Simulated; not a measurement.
Reactions of `O[SiH](O)[O][AlH2]`.

Gas-phase electronic energies from the program, PBE0-D4/def2-TZVP geometries. CCSD(T)/CBS is the MP2 limit (def2-TZVPP, def2-QZVPP) plus CCSD(T) − MP2 in def2-TZVPP, frozen cores. This one scheme is used for every species. DFT in def2-TZVPP. Elements past krypton have def2 core potentials. For Br, Sn outer-core shells are correlated without core-valence functions, which leaves a few kJ/mol of doubt a bond. Scalar relativity is left out up to krypton. One conformer a species, not always the lowest.

| reaction | CCSD(T)/CBS(def2) (kJ/mol) |
| --- | --- |
| `O[SiH](O)[O][AlH2]` + `[OH][Sn]([OH])([OH])[Br]` → `O[SiH](Br)[O][AlH2]` + `[OH][Sn]([OH])([OH])[OH]` | ? |
| `O[SiH](O)[O][AlH2]` + `O[SiH](O)S` → `O[SiH](O)S[SiH](O)O` + `[OH][AlH2]` | 57 |
| `O[SiH](O)[O][AlH2]` + `[OH][SnH]([F])[F]` → `O[SiH2][O][AlH2]` + `[OH][Sn]([OH])([F])[F]` | 107 |
| `O[SiH](O)[O][AlH2]` + `CN(C)[SiH2]O` → `CN(C)[SiH](O)O` + `O[SiH2][O][AlH2]` | 3 |
| `O[SiH](O)[O][AlH2]` + `CO[Si](C)(N)O` → `O[Si](O)(O)[O][AlH2]` + `CO[SiH](C)N` | ? |
| `O[SiH](O)[O][AlH2]` + `CC#C[SiH3]` → `O[SiH]([SiH3])[O][AlH2]` + `CC#CO` | ? |
| `O[SiH](O)[O][AlH2]` + `N[SiH](F)F` → `O[SiH](O)N[SiH](F)F` + `[OH][AlH2]` | 61 |
| `O[SiH](O)[O][AlH2]` + `C[SiH2]N[SiH2]O` → `C[SiH2]N[SiH](O)O` + `O[SiH2][O][AlH2]` | 3 |
| `O[SiH](O)[O][AlH2]` + `FC([SiH3])CBr` → `O[SiH](Br)[O][AlH2]` + `OCC(F)[SiH3]` | 35 |
| `O[SiH](O)[O][AlH2]` + `F[Si](F)(F)BCl` → `[AlH2][BH]Cl` + `O[SiH](O)O[Si](F)(F)F` | 33 |

Question: Fill in the missing values. (Estimate.)

Answer: the program gave: `O[SiH](O)[O][AlH2]` + `[OH][Sn]([OH])([OH])[Br]` → `O[SiH](Br)[O][AlH2]` + `[OH][Sn]([OH])([OH])[OH]`: +83.3 kJ/mol; `O[SiH](O)[O][AlH2]` + `CO[Si](C)(N)O` → `O[Si](O)(O)[O][AlH2]` + `CO[SiH](C)N`: -0.9 kJ/mol; `O[SiH](O)[O][AlH2]` + `CC#C[SiH3]` → `O[SiH]([SiH3])[O][AlH2]` + `CC#CO`: +281.0 kJ/mol.

Largest T1 diagnostic: 0.015, for `[OH][Sn]([OH])([F])[F]`.

Wall times of runs on species here (5 to 15 atoms): PBE0-D4/def2-TZVPP single point (27 runs), 0.7 to 13 s each on 2 to 4 threads, plus one NVIDIA H100 GPU for 8 of the runs; PBE0-D4/def2-TZVP vibrational analysis (16 runs), 22 s to 6.4 min each on 2 to 4 threads, plus one NVIDIA H100 GPU for one of the runs. They ran on various AMD EPYC, Arm Neoverse and Intel Xeon processors (where recorded). Some hosts and some GPUs were shared, and the program was a development build.
